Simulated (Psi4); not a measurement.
Psi4 was given this input:
```
memory 2 GB

molecule mol {
0 1
  N    -0.000889    0.002201    0.110024
  H     0.015877    0.938466   -0.275490
  H     0.812490   -0.488757   -0.240501
  H    -0.822147   -0.465118   -0.254176
}

set basis aug-cc-pvdz
set reference rhf

energy('mp2')
print_variables()
```

Question: What does this run give for the total energy, nuclear repulsion energy, MP2 correlation energy, number of basis functions?

Answer: 
- total energy: -56.407485 Ha
- nuclear repulsion energy: 11.9448 Eh
- MP2 correlation energy: -0.2021 Eh
- number of basis functions: 50
